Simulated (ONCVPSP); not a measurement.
# Logarithmic derivatives: Lr, ONCV

ONCVPSP 4.0.1 input, shortened (lines: element, Z, core and valence counts, functional; n l f; lmax; l rc ep ncon nbas qcut; lloc lpopt rc5 dvloc0; l nproj debl; icmod fcfact rcfact), revPBE, scalar-relativistic:

```
  Lr 103.00   12    6  -102130      upf
    1    0    2.00
    2    0    2.00
    2    1    6.00
    3    0    2.00
    3    1    6.00
    3    2   10.00
    4    0    2.00
    4    1    6.00
    4    2   10.00
    4    3   14.00
    5    0    2.00
    5    1    6.00
    5    2   10.00
    5    3   14.00
    6    0    2.00
    6    1    6.00
    7    0    2.00
    7    1    1.00
    3
    0    1.65    0.00    4    8    6.70
    1    2.60    0.00    4    9    4.40
    2    1.10    0.00    4    9   17.30
    3    0.90    0.00    5    8   11.50
    3    5    0.90    0.00
    0    2    2.20
    1    2    3.10
    2    1    1.60
    3    0    3.30
    3    4.25    1.65
```

The phase is arctan(r·R′/R) of the radial function R(r), unwrapped; energies in Ha, scanned from -7 to 5 Ha. A pole is an energy at which the radial function vanishes at the test radius. The pseudo phase is shifted by a multiple of π to meet the all-electron one at the reference energy, and phase errors are pseudo minus all-electron; the curves can meet again beyond the range given. Levels narrower than the energy grid can be missing from the lists of poles.

| channel | radius (bohr) | reference energy (Ha) | poles, all-electron | poles, pseudo | unbroken range about the reference energy with phases within 0.05 rad | phase error 1 Ha above the reference energy (rad) |
| --- | --- | --- | --- | --- | --- | --- |
| s | 1.68 | -0.24 | -1.91 | -1.91 | below 4.4 | -0.000 |
| p | 2.65 | -0.07 | -1.07, 2.54 | -1.07, 2.44, 4.92 | below 3.2 | -0.003 |
| d | 1.12 | -5.90 | -4.77 | -4.77 | below 2.3 | +0.000 |
| f | 0.91 | -0.53 | none | none | the whole range | +0.000 |

Note: ghosts flagged at negative energy: s at -1274.3 eV, p at -259.7 eV; GHOST(+) flagged for s at 143.9 eV. A true bound ghost makes a file unfit for plane-wave use.

Phases in the d channel:

```tsv
E (Ha)	all-electron	pseudo
-6.96	-0.456	-0.459
-6.32	-1.132	-1.133
-5.68	-1.401	-1.401
-5.04	-1.533	-1.533
-4.40	-1.613	-1.613
-3.76	-1.671	-1.672
-3.12	-1.719	-1.720
-2.48	-1.762	-1.763
-1.84	-1.804	-1.806
-1.20	-1.849	-1.852
-0.56	-1.899	-1.904
0.08	-1.960	-1.967
0.72	-2.036	-2.048
1.36	-2.137	-2.158
2.00	-2.280	-2.317
2.64	-2.491	-2.559
3.28	-2.803	-2.915
3.92	-3.208	-3.353
4.56	-3.606	-3.740
```

Cost: the ONCVPSP run behind this took 4.9 s of wall time on one thread (processor not recorded).
